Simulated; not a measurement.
Calculated with an electronic-structure code (gas phase, PBE0-D4/def2-TZVP geometries, no zero-point term in ΔE). CCSD(T)/CBS is the MP2 limit (def2-TZVPP, def2-QZVPP) plus CCSD(T) − MP2 in def2-TZVPP, frozen cores. This one scheme is used for every species. Functionals use def2-TZVPP. Scalar relativity is left out up to krypton. Each species was taken in one conformer, which may not be the lowest.

`C[N](C)[Zn][F]` + HCl → `[F][Zn][Cl]` + dimethylamine  (ligand exchange at a Zn–N bond)

| level | ΔE (kcal/mol) |
| --- | --- |
| PBE0-D4 | -29.7 |
| MP2/CBS(def2) | -29.0 |

**Question.** What does CCSD(T)/CBS give? (Estimate.)

**Answer.** The calculation gave: -30.1 kcal/mol. The listed levels differ from it by 0.4, 1.1 kcal/mol.

Largest T1 diagnostic among the species: 0.016.

From r2SCAN to r2SCAN0 (25 % exact exchange), in def2-TZVPP and without D4, ΔE moves by −2.1 kcal/mol. At CCSD(T), def2-SVP lies +2.4 kcal/mol from the extrapolated value and def2-TZVPP +2.3 kcal/mol.

CCSD(T)/CBS has its own doubt, a few kJ/mol, so smaller differences from it don't rank the levels.

Wall times of runs on species here (2 to 11 atoms): CCSD(T)/def2-SVP single point (2 runs), 0.1 to 1.4 s each on 2 threads; PBE0-D4/def2-TZVP vibrational analysis (4 runs), 1.5 s to 3.8 min each on 2 to 4 threads. The processor was Arm Neoverse V1 (where recorded). Some hosts were shared with other jobs. The program was a development build.
